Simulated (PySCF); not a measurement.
C$_{2}$H$_{2}$BCl (SMILES C#CBCl), singlet, at a GFN2-xTB geometry; PySCF with DF-MP2/def2-SVP.

This input is right and runs as meant.

The PySCF input:
```python
from pyscf import gto, scf, mp

mol = gto.M(
    atom='''
B    -0.563618   -0.360625   -0.410419
C    -0.456169    1.142120   -0.412064
C    -0.357270    2.343566   -0.403455
H    -0.277559    3.392598   -0.401010
Cl    0.551577   -1.269949    0.492061
H    -1.400526   -0.914456   -1.018823
''',
    basis='def2-svp',
    charge=0,
    spin=0,
    verbose=3,
)

mf = scf.RHF(mol)
mf = mf.density_fit(auxbasis='def2-universal-jkfit')
mf.kernel()

pt = mp.MP2(mf, frozen=8)
pt.kernel()
print('E(MP2) = %.10f' % pt.e_tot)
```

It converges to -561.30057 Eh.

Edit:
```diff
-pt = mp.MP2(mf, frozen=8)
-pt.kernel()
+pt = mp.MP2(mf)
+pt.kernel(8)
 print('E(MP2) = %.10f' % pt.e_tot)
```

### Question
Predict the outcome of the edited job.

### Answer
The core count was passed to kernel() in place of the constructor. The run ends without an error, but with the wrong result: -561.31808 Eh against -561.30057 Eh for the correct input (-10.99 kcal/mol). Signs: MP2 correlation energy -0.4773 Eh in place of -0.4598 Eh.

Edit:
```diff
-pt = mp.MP2(mf, frozen=8)
+pt = mp.MP2(mf, frozen=[1, 2, 3, 4, 5, 6, 7, 8])
 pt.kernel()
```

### Question
What happens when this is run?

### Answer
The frozen orbitals were listed from 1, but PySCF counts from 0. The run ends without an error, but with the wrong result: -561.26430 Eh against -561.30057 Eh for the correct input (22.76 kcal/mol). Signs: MP2 correlation energy -0.4235 Eh in place of -0.4598 Eh.

Edit:
```diff
-pt = mp.MP2(mf, frozen=8)
+pt = mp.MP2(mf)
 pt.kernel()
```

### Question
Predict the outcome of the edited job.

### Answer
frozen was left out, so core electrons are correlated in a valence basis. The run ends without an error, but with the wrong result: -561.31808 Eh against -561.30057 Eh for the correct input (-10.99 kcal/mol). Signs: MP2 correlation energy -0.4773 Eh in place of -0.4598 Eh.

Edit:
```diff
 pt.kernel()
-print('E(MP2) = %.10f' % pt.e_tot)
+print('E(MP2) = %.10f' % pt.e_corr)
```

### Question
What happens when this is run?

### Answer
pt.e_corr was printed as the total energy. The run ends without an error and prints the correlation energy, -0.45979 Eh, under the name of the total, which is -561.30057 Eh.
